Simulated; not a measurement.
Values are calculated unless marked as measured or tabulated.
Species: Bh. Configuration: [Rn] 5f14 6d5.5 7s1.5 (fractional occupations, a model configuration).

Level of theory: Dirac Kohn-Sham, RPBE, spin-unpolarised, spherical densities, finite nucleus; open shells are shared between the two j in proportion to 2j + 1; Fermi nuclear charge, rms radius 5.97 fm (estimated from 0.836 A^(1/3) + 0.57 fm) (a radial shooting solver on a logarithmic mesh with Libxc functionals).

Energy parts (hartree):
total: -41793.7016
kinetic: 56866.0840
electron-nucleus: -113164.7074
Hartree: 15146.7461
exchange-correlation: -641.8243

Orbitals (lengths in bohr, moments of r in powers of bohr; <r^-3> diverges for s and p1/2; r(90%) holds 90 % of the orbital's charge):
orbital,occ.,eigenvalue (hartree),r(90%),<r^2>,<1/r>,<r^-3>
1s1/2,2,-6219.857,0.0202,0.0001652,166.2,-
2s1/2,2,-1236.009,0.0706,0.002366,43.79,-
2p1/2,2,-1201.376,0.0600,0.001554,44.11,-
2p3/2,4,-893.0493,0.0767,0.002704,27.22,62090
3s1/2,2,-326.5653,0.172,0.01551,15.53,-
3p1/2,2,-309.9285,0.164,0.01364,15.52,-
3p3/2,4,-236.1706,0.195,0.01962,11.02,16500
3d3/2,4,-210.1163,0.173,0.01443,10.92,2980
3d5/2,6,-196.8024,0.181,0.01597,10.19,2063
4s1/2,2,-90.55682,0.357,0.07005,6.638,-
4p1/2,2,-82.56379,0.355,0.06836,6.548,-
4p3/2,4,-61.94690,0.412,0.09292,5.015,4727
4d3/2,4,-49.45568,0.411,0.08904,4.846,827.3
4d5/2,6,-45.96917,0.426,0.09622,4.585,553.5
4f5/2,6,-29.53170,0.412,0.08406,4.363,148.0
4f7/2,8,-28.52672,0.419,0.08726,4.265,135.2
5s1/2,2,-22.15355,0.701,0.2770,3.046,-
5p1/2,2,-18.68965,0.721,0.2902,2.940,-
5p3/2,4,-13.02887,0.839,0.3935,2.345,1289
5d3/2,4,-7.97619,0.917,0.4568,2.134,199.4
5d5/2,6,-7.15599,0.956,0.4960,2.026,130.4
6s1/2,2,-3.52804,1.49,1.245,1.306,-
6p1/2,2,-2.38550,1.64,1.479,1.186,-
6p3/2,4,-1.37304,2.03,2.227,0.9258,211.5
5f5/2,6,-1.37009,1.26,0.7977,1.595,23.05
5f7/2,8,-1.22011,1.30,0.8434,1.551,20.53
7s1/2,1.5,-0.25891,4.30,9.667,0.4366,-
6d3/2,2.2,-0.18648,3.32,5.379,0.6167,15.38
6d5/2,3.3,-0.12779,3.75,6.718,0.5585,8.764
7p1/2,0,-0.08194,6.28,19.13,0.3164,-
7p3/2,0,-0.03334,8.78,37.73,0.2222,8.208

The highest occupied level is 6d5/2 at -3.477 eV. Summed over all electrons, <r^2> = 85.00 bohr^2, which gives a Langevin (diamagnetic) susceptibility term of -67.3 x 10^-6 cm^3/mol. The electron density at the nucleus is 2.246e+07 e/bohr^3.

The run behind this took 0.18 s of wall time on one thread (processor not recorded).
